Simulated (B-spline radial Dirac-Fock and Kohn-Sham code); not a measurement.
Atomic flerovium: differential elastic cross section for electrons at 24.2 keV

The computed values come from a radial atomic solver: relativistic (Dirac) partial waves in the static field of the Dirac-Fock atom with Furness-McCarthy exchange, without polarisation or absorption potentials.

Input of the calculation (task.json; shells as n, l, electrons):

```json
{"items": [{
  "Z": 114,
  "q": 0,
  "cfg": [[1, 0, 2], [2, 0, 2], [2, 1, 6], [3, 0, 2], [3, 1, 6], [3, 2, 10], [4, 0, 2], [4, 1, 6], [4, 2, 10], [4, 3, 14], [5, 0, 2], [5, 1, 6], [5, 2, 10], [5, 3, 14], [6, 0, 2], [6, 1, 6], [6, 2, 10], [7, 0, 2], [7, 1, 2]],
  "A": 290,
  "rrms": 6.1036,
  "do": "elastic",
  "energies": [[24200.0, 0]],
  "theta": [5, 10, 15, 20, 25, 30, 35, 40, 45, 50, 55, 60, 65, 70, 75, 80, 85, 90, 95, 100, 105, 110, 115, 120, 125, 130, 135, 140, 145, 150, 155, 160, 165, 170, 175]
}]}
```

Command: `python xray2_run.py task.json out`

| θ (°) | dσ/dΩ (Å²/sr) | Sherman function |
| --- | --- | --- |
| 5 | 4.25 | 0.000 |
| 10 | 0.536 | 0.000 |
| 15 | 0.162 | 0.006 |
| 20 | 0.0670 | 0.017 |
| 25 | 0.0339 | 0.019 |
| 30 | 0.0200 | 0.002 |
| 35 | 0.0130 | -0.032 |
| 40 | 0.00905 | -0.071 |
| 45 | 0.00661 | -0.100 |
| 50 | 0.00499 | -0.102 |
| 55 | 0.00385 | -0.072 |
| 60 | 0.00301 | -0.008 |
| 65 | 0.00237 | 0.085 |
| 70 | 0.00187 | 0.196 |
| 75 | 0.00148 | 0.312 |
| 80 | 0.00117 | 0.415 |
| 85 | 0.000929 | 0.482 |
| 90 | 0.000749 | 0.484 |
| 95 | 0.000623 | 0.393 |
| 100 | 0.000546 | 0.200 |
| 105 | 0.000513 | -0.063 |
| 110 | 0.000519 | -0.324 |
| 115 | 0.000559 | -0.520 |
| 120 | 0.000629 | -0.626 |
| 125 | 0.000720 | -0.656 |
| 130 | 0.000829 | -0.635 |
| 135 | 0.000948 | -0.585 |
| 140 | 0.00107 | -0.521 |
| 145 | 0.00120 | -0.452 |
| 150 | 0.00131 | -0.382 |
| 155 | 0.00142 | -0.313 |
| 160 | 0.00151 | -0.247 |
| 165 | 0.00159 | -0.183 |
| 170 | 0.00164 | -0.121 |
| 175 | 0.00168 | -0.060 |

The total elastic cross section is 0.754 Å², the first transport cross section 0.0205 Å² and the second, weighted with (3/2) sin²θ, 0.0348 Å². The mean deflection is ⟨1 − cos θ⟩ = 0.0272, and 0.69 % of the collisions scatter beyond 90°.

On this grid of angles the cross section has a minimum near 105°.

Phase shifts modulo π (rad) for κ = −1 to −5: -1.496, -0.475, 1.430, 0.557, -0.078.
